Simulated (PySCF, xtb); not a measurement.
C₄H₇BFN, SMILES C1(CC)=NCB1F.

GFN2-xTB (xtb) at its own geometry gives an orbital gap of 3.13 eV and a dipole moment of 1.82 D.

Geometry optimised at r2SCAN-D4/def2-SVP. This is a generated structure with no PubChem entry under its InChIKey; it may be hypothetical. The values are those of a single conformer.

Task: What does PBE/def2-TZVP in PySCF give? (Estimate from the structure and the level; the computed values follow.)

Result: gap 3.73 eV (levels -6.05 and -2.32 eV), dipole 1.41 D.
